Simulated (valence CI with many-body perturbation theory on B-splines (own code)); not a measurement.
## Valence orbitals of No XCVII

Level of theory: valence CI with perturbative core correlation (CI+MBPT): four valence electrons over a frozen Dirac-Fock core [He], radial functions for each j: 11 s, 11 p, 10 d, 8 f, 5 g, 2 h, with the one-electron correlation potential Σ1 (screened to all orders), the two-electron term Σ2, the three-electron term Σ3, Breit, model QED; selected single and double excitations, second order for the rest, scaled by the run's own slope (own B-spline code, finite nucleus).

The last digits are not significant, and no measured levels were compared; by estimate large intervals hold to a few tenths of a per cent, small ones and those within an open d or f shell to about a per cent. Among the levels kept, up to 1000 cm⁻¹ of a level comes from second order outside the variational space, and about a tenth of that is noise between levels of different J, which matters for small intervals.

These are the spectroscopic orbitals of the CI (the correlating ones are not listed), shaped by the core and the other valence electrons. h is the expectation value of the core's Dirac-Fock operator, without the valence repulsion; Σ1 is computed up to l = 3 at one energy for each symmetry, that of its lowest orbital but kept below the first core excitation, so for empty shells it is not the orbital's own correlation shift; Breit and QED include the response of the core, and the two lowest orbitals of each symmetry also the frequency dependence of Breit exchange, which makes a step in that column.

```tsv
Orbital	h (hartree)	Σ1 (cm⁻¹)	Breit (cm⁻¹)	QED (cm⁻¹)	⟨r⟩ (bohr)
2s1/2	-1570.5	-2282	407301	578711	0.04660
3s1/2	-663.91	-623	108805	163309	0.1130
4s1/2	-360.26	-248	41617	65476	0.2107
5s1/2	-224.95	-122	20378	32366	0.3392
6s1/2	-153.48	-68.9	11437	18255	0.4987
7s1/2	-111.29	-42.5	7046	11278	0.6889
2p1/2	-1558.4	-8005	842431	105196	0.03690
3p1/2	-660.72	-1957	211146	22419	0.1039
4p1/2	-359.01	-760	78078	8568	0.2019
5p1/2	-224.33	-371	37921	4163	0.3309
6p1/2	-153.14	-208	21198	2330	0.4908
7p1/2	-111.07	-128	13029	1433	0.6815
2p3/2	-1297	-2482	179170	105183	0.04781
3p3/2	-582.74	-634	53552	28102	0.1198
4p3/2	-326.67	-253	32342	11390	0.2233
5p3/2	-208.05	-126	16350	5704	0.3578
6p3/2	-143.84	-71.6	9370	3253	0.5233
7p3/2	-105.28	-44.6	5861	2029	0.7194
3d3/2	-581.8	-263	6404	1548	0.1002
4d3/2	-326.27	-120	3590	1270	0.2040
5d3/2	-207.84	-62.9	1626	772	0.3388
6d3/2	-143.72	-36.8	985	481	0.5046
7d3/2	-105.21	-23.3	636	315	0.7011
3d5/2	-563.71	-183	1852	8350	0.1050
4d5/2	-318.55	-81.6	1054	4042	0.2099
5d5/2	-203.88	-42.7	502	2175	0.3461
6d5/2	-141.43	-25.0	306	1288	0.5132
7d5/2	-103.77	-15.8	198	822	0.7110
4f5/2	-318.47	-17.7	35.2	-842	0.1797
5f5/2	-203.84	-10.3	29.5	-389	0.3159
6f5/2	-141.41	-6.3	15.9	-211	0.4832
7f5/2	-103.75	-4.1	11.2	-127	0.6813
4f7/2	-314.86	-15.3	10.9	867	0.1829
5f7/2	-201.99	-8.8	9.1	485	0.3196
6f7/2	-140.33	-5.4	4.7	294	0.4874
7f7/2	-103.08	-3.5	3.3	190	0.6861
5g7/2	-201.98		0.1	-290	0.2785
6g7/2	-140.32		0.2	-168	0.4464
7g7/2	-103.07		0.1	-105	0.6452
5g9/2	-200.89		0.0	232	0.2809
6g9/2	-139.69		0.0	136	0.4491
7g9/2	-102.67		0.0	86.7	0.6482
6h9/2	-139.69				0.3975
6h11/2	-139.28				0.3995
```

Among the shells of the start configuration 2s2 2p2, Σ1 is largest in size for 2p1/2, where it is 0.0023 % of h.

Lowest root of each symmetry, sizes in configuration state functions:

```
J  Parity  Roots  Reference  Variational  Second order  Change by selected CI (cm⁻¹)  Change by second order (cm⁻¹)
0    even     16         58        26629         33774                        -57393                              0
1    even     26        134        31998        160614                        -40171                           -156
2    even     27        159        32000        264997                        -40983                           -289
3    even     15        128        31999        273839                        -33790                           -293
4    even      6         83        31991        143127                        -40707                            -62
5    even      2         44        22258         73867                        -23272                            -17
0     odd     12         52        22884         23481                        -39357                             -1
1     odd     27        133        31999        160781                        -53283                           -146
2     odd     25        152        31991        250507                        -45904                           -262
3     odd     14        125        31998        272711                        -32607                           -400
4     odd      5         84        31994        143698                        -23881                            -97
5     odd      1         47         9599         50632                        -40322                             -5
```

Run time: the calculation behind this took 1.7 min of wall time on one thread of Arm Neoverse V1. The host was shared with other jobs.
